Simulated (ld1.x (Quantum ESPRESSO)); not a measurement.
Building the PAW potential for Np (PBE, fully relativistic).

The input file (ld1.x (Quantum ESPRESSO) 7.5):

```
&input
   title='Np', zed=93., rel=2, dft='PBE', iswitch=3,
   config='[Rn] 5f4 6d1 7s0 7p0', rel_dist='average',
   nld=7, rlderiv=3.50, eminld=-7.0, emaxld=5.0, deld=0.02
 /
 &inputp
   pseudotype=3, lpaw=.true., tm=.true., lloc=-1, rcloc=1.20,
   nlcc=.true., new_core_ps=.true., rcore=0.90,
   which_augfun='BESSEL', rmatch_augfun=0.70,
   file_pseudopw='Np.UPF', file_wfcaegen='ae.wfc', file_wfcncgen='nc.wfc', file_beta='beta', file_chi='chi', file_wfcusgen='us.wfc'
 /
8
6S  1  0   2.00   0.00  1.80  2.30  0.0
7S  2  0   0.00   0.00  1.80  2.30  0.0
6P  2  1   6.00   0.00  2.30  3.20  0.0
7P  3  1   0.00   0.00  2.30  3.20  0.0
6D  3  2   1.00   0.00  1.95  2.70  0.0
6D  3  2   0.00   2.10  1.95  2.70  0.0
5F  4  3   4.00   0.00  0.90  1.20  0.0
5F  4  3   0.00   1.65  0.90  1.20  0.0
 &test
   configts(1)='5f4 6s2 6p6 6d1 7s0 7p0'
 /
```

Command:

```bash
ld1.x < Np.in > Np.out
```

The program printed (shortened: banner, matrices, multipoles, cross overlaps and the repeated all-electron block are left out):

```
Program LD1 v.7.5
     --------------------------- All-electron run ----------------------------

     Np
     dirac relativistic calculation

     atomic number is 93.00
     dft =PBE   lsd =0 sic =0 latt =0  beta=0.20 tr2=1.0E-14
     Exchange-correlation= PBE
                           (   1   4   3   4   0   0   0)
     mesh =1293 r(mesh) = 101.23054 a.u. xmin = -7.00 dx = 0.01250
     1 Ry =  13.60569312 eV, c = 137.03599908

     n l j   nl                  e(Ry)          e(Ha)          e(eV)
     Spin orbit split results
     1 0 0.5 1S 1( 2.00)     -8742.8434     -4371.4217   -118952.4437
     2 0 0.5 2S 1( 2.00)     -1640.2812      -820.1406    -22317.1630
     2 1 0.5 2P 1( 2.00)     -1581.7397      -790.8699    -21520.6655
     2 1 1.5 2P 1( 4.00)     -1284.6460      -642.3230    -17478.4995
     3 0 0.5 3S 1( 2.00)      -416.2872      -208.1436     -5663.8752
     3 1 0.5 3P 1( 2.00)      -389.7845      -194.8923     -5303.2887
     3 1 1.5 3P 1( 4.00)      -321.1290      -160.5645     -4369.1825
     4 0 0.5 4S 1( 2.00)      -107.5460       -53.7730     -1463.2373
     4 1 0.5 4P 1( 2.00)       -95.5863       -47.7932     -1300.5181
     4 1 1.5 4P 1( 4.00)       -77.5893       -38.7946     -1055.6555
     3 2 1.5 3D 1( 4.00)      -279.5506      -139.7753     -3803.4800
     3 2 2.5 3D 1( 6.00)      -265.7155      -132.8577     -3615.2429
     5 0 0.5 5S 1( 2.00)       -24.8171       -12.4085      -337.6535
     5 1 0.5 5P 1( 2.00)       -20.1440       -10.0720      -274.0726
     5 1 1.5 5P 1( 4.00)       -15.8293        -7.9146      -215.3683
     4 2 1.5 4D 1( 4.00)       -58.6609       -29.3305      -798.1227
     4 2 2.5 4D 1( 6.00)       -55.3646       -27.6823      -753.2732
     6 0 0.5 6S 1( 2.00)        -4.6280        -2.3140       -62.9674
     5 2 1.5 5D 1( 4.00)        -9.0097        -4.5049      -122.5836
     5 2 2.5 5D 1( 6.00)        -8.3680        -4.1840      -113.8520
     4 3 2.5 4F 1( 6.00)       -30.4794       -15.2397      -414.6936
     4 3 3.5 4F 1( 8.00)       -29.6123       -14.8062      -402.8962
     6 1 0.5 6P 1( 2.00)        -3.2703        -1.6351       -44.4942
     6 1 1.5 6P 1( 4.00)        -2.5606        -1.2803       -34.8386
     5 3 2.5 5F 1( 1.71)        -1.3149        -0.6575       -17.8905
     5 3 3.5 5F 1( 2.29)        -1.2429        -0.6215       -16.9110
     6 2 1.5 6D 1( 0.40)        -1.0823        -0.5412       -14.7258
     6 2 2.5 6D 1( 0.60)        -1.0295        -0.5148       -14.0071
     7 0 0.5 7S 1( 0.00)        -1.1139        -0.5569       -15.1548
     7 1 0.5 7P 1( 0.00)        -0.8270        -0.4135       -11.2521
     7 1 1.5 7P 1( 0.00)        -0.7278        -0.3639        -9.9016
     Averaged results
     1 0     1S 1( 2.00)     -8742.8434     -4371.4217   -118952.4437
     2 0     2S 1( 2.00)     -1640.2812      -820.1406    -22317.1630
     2 1     2P 1( 6.00)     -1383.6773      -691.8386    -18825.8882
     3 0     3S 1( 2.00)      -416.2872      -208.1436     -5663.8752
     3 1     3P 1( 6.00)      -344.0142      -172.0071     -4680.5512
     4 0     4S 1( 2.00)      -107.5460       -53.7730     -1463.2373
     4 1     4P 1( 6.00)       -83.5883       -41.7941     -1137.2764
     3 2     3D 1(10.00)      -271.2495      -135.6248     -3690.5378
     5 0     5S 1( 2.00)       -24.8171       -12.4085      -337.6535
     5 1     5P 1( 6.00)       -17.2675        -8.6338      -234.9364
     4 2     4D 1(10.00)       -56.6831       -28.3416      -771.2130
     6 0     6S 1( 2.00)        -4.6280        -2.3140       -62.9674
     5 2     5D 1(10.00)        -8.6247        -4.3123      -117.3446
     4 3     4F 1(14.00)       -29.9839       -14.9920      -407.9522
     6 1     6P 1( 6.00)        -2.7971        -1.3986       -38.0572
     5 3     5F 1( 4.00)        -1.2738        -0.6369       -17.3308
     6 2     6D 1( 1.00)        -1.0506        -0.5253       -14.2946
     7 0     7S 1( 0.00)        -1.1139        -0.5569       -15.1548
     7 1     7P 1( 0.00)        -0.7608        -0.3804       -10.3517

     final scf error:  2.7E-15 reached in  30 iterations

     Etot =  -57757.449248 Ry,  -28878.724624 Ha, -785830.130037 eV

     Ekin =   71326.251379 Ry,   35663.125690 Ha,  970443.087882 eV
     Encl = -149514.291526 Ry,  -74757.145763 Ha,-2034245.568009 eV
     Eh   =   21406.738500 Ry,   10703.369250 Ha,  291253.514792 eV
     Exc  =    -976.147601 Ry,    -488.073800 Ha,  -13281.164701 eV

     normalization and overlap integrals

     s(1S/1S) =  1.000000  <r> =   0.0134  <r2> =    0.0003  r(max) =   0.0080
     s(2S/2S) =  1.000000  <r> =   0.0555  <r2> =    0.0037  r(max) =   0.0476
     s(2P/2P) =  1.000000  <r> =   0.0449  <r2> =    0.0026  r(max) =   0.0344
     s(2P/2P) =  1.000000  <r> =   0.0553  <r2> =    0.0037  r(max) =   0.0431
     s(3S/3S) =  1.000000  <r> =   0.1447  <r2> =    0.0241  r(max) =   0.1343
     s(3P/3P) =  1.000000  <r> =   0.1359  <r2> =    0.0217  r(max) =   0.1246
     s(3P/3P) =  1.000000  <r> =   0.1546  <r2> =    0.0278  r(max) =   0.1430
     s(4S/4S) =  1.000000  <r> =   0.3143  <r2> =    0.1117  r(max) =   0.2989
     s(4P/4P) =  1.000000  <r> =   0.3126  <r2> =    0.1113  r(max) =   0.2952
     s(4P/4P) =  1.000000  <r> =   0.3493  <r2> =    0.1386  r(max) =   0.3304
     s(3D/3D) =  1.000000  <r> =   0.1332  <r2> =    0.0208  r(max) =   0.1100
     s(3D/3D) =  1.000000  <r> =   0.1387  <r2> =    0.0224  r(max) =   0.1142
     s(5S/5S) =  1.000000  <r> =   0.6533  <r2> =    0.4772  r(max) =   0.6249
     s(5P/5P) =  1.000000  <r> =   0.6790  <r2> =    0.5178  r(max) =   0.6408
     s(5P/5P) =  1.000000  <r> =   0.7581  <r2> =    0.6450  r(max) =   0.7081
     s(4D/4D) =  1.000000  <r> =   0.3456  <r2> =    0.1377  r(max) =   0.3182
     s(4D/4D) =  1.000000  <r> =   0.3566  <r2> =    0.1463  r(max) =   0.3262
     s(6S/6S) =  1.000000  <r> =   1.4387  <r2> =    2.3111  r(max) =   1.3230
     s(5D/5D) =  1.000000  <r> =   0.8465  <r2> =    0.8139  r(max) =   0.7633
     s(5D/5D) =  1.000000  <r> =   0.8745  <r2> =    0.8686  r(max) =   0.7925
     s(4F/4F) =  1.000000  <r> =   0.3448  <r2> =    0.1392  r(max) =   0.2773
     s(4F/4F) =  1.000000  <r> =   0.3502  <r2> =    0.1434  r(max) =   0.2843
     s(6P/6P) =  1.000000  <r> =   1.6049  <r2> =    2.8919  r(max) =   1.4440
     s(6P/6P) =  1.000000  <r> =   1.8362  <r2> =    3.7869  r(max) =   1.6362
     s(5F/5F) =  1.000000  <r> =   1.3640  <r2> =    2.2843  r(max) =   1.0049
     s(5F/5F) =  1.000000  <r> =   1.4035  <r2> =    2.4270  r(max) =   1.0304
     s(6D/6D) =  1.000000  <r> =   2.6489  <r2> =    8.0463  r(max) =   2.1813
     s(6D/6D) =  1.000000  <r> =   2.7604  <r2> =    8.7318  r(max) =   2.2931
     s(7S/7S) =  1.000000  <r> =   3.4778  <r2> =   13.4606  r(max) =   3.1343
     s(7P/7P) =  1.000000  <r> =   4.1045  <r2> =   18.7568  r(max) =   3.7337
     s(7P/7P) =  1.000000  <r> =   4.5680  <r2> =   23.1866  r(max) =   4.1783

     ------------------------ End of All-electron run ------------------------

     --------------------- Generating PAW atomic setup --------------------

      Generating local potential from pseudized AE potential:
      Matching radius rcloc =   1.2000

      Local pseudo, rcloc= 1.212 Estimated cut-off energy=    16.70 Ry

      Computing core charge for nlcc:

       r > 0.91 : true rho core
      Core charge pseudized with two Bessel functions
      Integrated core pseudo-charge :  30.20

     Fully relativistic calculation: |psi|^2

     Wfc 6S LC norm =  0.99969336 SC norm =  0.00030664 missing  0.00000001
     Speed at rcutus      0.490 a.u.,  v/c =  0.003574,  (v/c)^2 = -0.00001277

     Wfc 7S LC norm =  0.99994535 SC norm =  0.00005268 missing  0.00000196
     Speed at rcutus      0.597 a.u.,  v/c =  0.004358,  (v/c)^2 =  0.00001900

     Wfc 6P LC norm =  0.99975519 SC norm =  0.00024479 missing  0.00000002
     Speed at rcutus      0.196 a.u.,  v/c =  0.001432,  (v/c)^2 = -0.00000205

     Wfc 6P LC norm =  0.99981309 SC norm =  0.00018676 missing  0.00000015
     Speed at rcutus      0.238 a.u.,  v/c =  0.001737,  (v/c)^2 = -0.00000302

     Wfc 7P LC norm =  0.99996065 SC norm =  0.00003905 missing  0.00000029
     Speed at rcutus      0.509 a.u.,  v/c =  0.003712,  (v/c)^2 =  0.00001378

     Wfc 7P LC norm =  0.99996712 SC norm =  0.00002946 missing  0.00000342
     Speed at rcutus      0.431 a.u.,  v/c =  0.003144,  (v/c)^2 =  0.00000988

     Wfc 6D LC norm =  0.99991355 SC norm =  0.00008638 missing  0.00000007
     Speed at rcutus      0.669 a.u.,  v/c =  0.004885,  (v/c)^2 =  0.00002386

     Wfc 6D LC norm =  0.99992070 SC norm =  0.00007694 missing  0.00000236
     Speed at rcutus      0.690 a.u.,  v/c =  0.005037,  (v/c)^2 =  0.00002537

     Wfc 5F LC norm =  0.99966876 SC norm =  0.00033123 missing  0.00000000
     Speed at rcutus      2.660 a.u.,  v/c =  0.019415,  (v/c)^2 =  0.00037693

     Wfc 5F LC norm =  0.99968434 SC norm =  0.00031546 missing  0.00000020
     Speed at rcutus      2.655 a.u.,  v/c =  0.019372,  (v/c)^2 =  0.00037527
      Wfc-us  6S rcutus= 2.322  Estimated cut-off energy=    10.40 Ry
      Wfc-us  7S rcutus= 2.322  Estimated cut-off energy=    20.98 Ry
      Wfc-us  6P rcutus= 3.214  Estimated cut-off energy=     8.77 Ry
      Wfc-us  6P rcutus= 3.214  Estimated cut-off energy=     8.53 Ry
      Wfc-us  7P rcutus= 3.214  Estimated cut-off energy=     6.88 Ry
      Wfc-us  7P rcutus= 3.214  Estimated cut-off energy=    16.04 Ry
      Wfc-us  6D rcutus= 2.698  Estimated cut-off energy=    15.70 Ry
      Wfc-us  6D rcutus= 2.698  Estimated cut-off energy=    15.61 Ry
      Wfc-us  6D rcutus= 2.698  Estimated cut-off energy=    29.11 Ry
      Wfc-us  6D rcutus= 2.698  Estimated cut-off energy=    28.63 Ry
      Wfc-us  5F rcutus= 1.212  Estimated cut-off energy=   105.19 Ry
      Wfc-us  5F rcutus= 1.212  Estimated cut-off energy=   105.00 Ry
      Wfc-us  5F rcutus= 1.212  Estimated cut-off energy=   115.90 Ry
      Wfc-us  5F rcutus= 1.212  Estimated cut-off energy=   114.83 Ry

     Required augmentation: BESSEL   radius:    0.700000
     Suggested rho cutoff for augmentation: 308.29 Ry

     Estimated PAW energy =-1075.697769 Ryd

     ------------------- End of pseudopotential generation -------------------

     Computing logarithmic derivative in   3.48570
     Computing logarithmic derivative in   3.48570
     Computing the partial wave expansion
     R is outside the sphere for l=    0 j= 0.50
     R is outside the sphere for l=    0 j= 0.50
     R is outside the sphere for l=    1 j= 0.50
     R is outside the sphere for l=    1 j= 0.50
     R is outside the sphere for l=    1 j= 1.50
     R is outside the sphere for l=    1 j= 1.50
     R is outside the sphere for l=    2 j= 1.50
     R is outside the sphere for l=    2 j= 1.50
     R is outside the sphere for l=    2 j= 2.50
     R is outside the sphere for l=    2 j= 2.50
     R is outside the sphere for l=    3 j= 2.50
     R is outside the sphere for l=    3 j= 2.50
     R is outside the sphere for l=    3 j= 3.50
     R is outside the sphere for l=    3 j= 3.50

     ---------------------- Testing the pseudopotential ----------------------

     Np
     dirac relativistic calculation

     atomic number is 93.00   valence charge is 15.00
     dft = SLA  PW   PBX  PBC   lsd =0 sic =0 latt =0  beta=0.20 tr2=1.0E-14
     mesh =1293 r(mesh) = 101.23054 xmin = -7.00 dx = 0.01250

     n l  j  nl             e AE (Ry)       e PS (Ry)    De AE-PS (Ry)
     4 3 2.5 5F   1( 1.71)       -1.31493       -1.31482       -0.00011
     4 3 3.5 5F   1( 2.29)       -1.24293       -1.24295        0.00002
     1 0 0.5 6S   1( 2.00)       -4.62802       -4.62802        0.00000
     2 1 0.5 6P   1( 2.00)       -3.27026       -3.27026        0.00000
     2 1 1.5 6P   1( 4.00)       -2.56059       -2.56060        0.00000
     3 2 1.5 6D   1( 0.40)       -1.08233       -1.08233        0.00000
     3 2 2.5 6D   1( 0.60)       -1.02950       -1.02951        0.00000
     2 0 0.5 7S   1( 0.00)       -1.11385       -1.11386        0.00000
     3 1 0.5 7P   1( 0.00)       -0.82701       -0.82701        0.00000
     3 1 1.5 7P   1( 0.00)       -0.72775       -0.72775        0.00000

     eps = 6.1E-15  iter = 10

     Etot =  -57757.449248 Ry,  -28878.724624 Ha, -785830.130037 eV
     Etotps = -1075.697609 Ry,    -537.848804 Ha,  -14635.611559 eV

     Ekin =     259.044369 Ry,     129.522185 Ha,    3524.478191 eV
     Encl =    -450.471129 Ry,    -225.235565 Ha,   -6128.971948 eV
     Ehrt =      91.876770 Ry,      45.938385 Ha,    1250.047136 eV
     Ecxc =    -976.147618 Ry,    -488.073809 Ha,  -13281.164938 eV
     (Ecc =     -94.360660 Ry,     -47.180330 Ha,   -1283.842184 eV)

     ---------------------- End of pseudopotential test ----------------------
```

Generation and configuration tests took about 3.1 s on one core of a shared server CPU.

Transferability test of the new file with ld1.x, input:

```
&input
   title='Np', zed=93., rel=2, dft='PBE', iswitch=2,
   config='[Rn] 5f4 6d1 7s0 7p0', rel_dist='average'
 /
 &test
   file_pseudo='Np.UPF', nconf=8,
   configts(1)='5f4 6s2 6p6 6d1 7s0 7p0',
   configts(2)='5f4 6s2 6p6 6d1 7s2 7p0',
   configts(3)='5f4 6s2 6p6 6d1 7s1 7p0',
   configts(4)='5f4 6s2 6p6 6d0 7s0 7p0',
   configts(5)='5f4 6s2 6p6 6d0 7s2 7p0',
   configts(6)='5f5 6s2 6p6 6d0 7s1 7p0',
   configts(7)='5f3 6s2 6p6 6d0 7s0 7p0',
   configts(8)='5f5 6s2 6p6 6d1 7s0 7p0'
 /
```

```bash
ld1.x < Np.test.in > Np.test.out
```

Pseudopotential blocks of its output, shortened (energy terms left out):

```
     ---------------------- Testing the pseudopotential ----------------------

     n l  j  nl             e AE (Ry)       e PS (Ry)    De AE-PS (Ry)
     4 3 2.5 5F   1( 1.71)       -1.31493       -1.31482       -0.00011
     4 3 3.5 5F   1( 2.29)       -1.24293       -1.24295        0.00002
     1 0 0.5 6S   1( 2.00)       -4.62802       -4.62802        0.00000
     2 1 0.5 6P   1( 2.00)       -3.27026       -3.27026        0.00000
     2 1 1.5 6P   1( 4.00)       -2.56059       -2.56060        0.00000
     3 2 1.5 6D   1( 0.40)       -1.08233       -1.08233        0.00000
     3 2 2.5 6D   1( 0.60)       -1.02950       -1.02951        0.00000
     2 0 0.5 7S   1( 0.00)       -1.11385       -1.11386        0.00000
     3 1 0.5 7P   1( 0.00)       -0.82701       -0.82701        0.00000
     3 1 1.5 7P   1( 0.00)       -0.72775       -0.72775        0.00000

     eps = 9.2E-15  iter =  9

     Etot =  -57757.449248 Ry,  -28878.724624 Ha, -785830.130037 eV
     Etotps = -1075.697609 Ry,    -537.848805 Ha,  -14635.611566 eV

     ---------------------- End of pseudopotential test ----------------------
```

The test run then stopped with an error in new_paw_hamiltonian: “negative rho”.
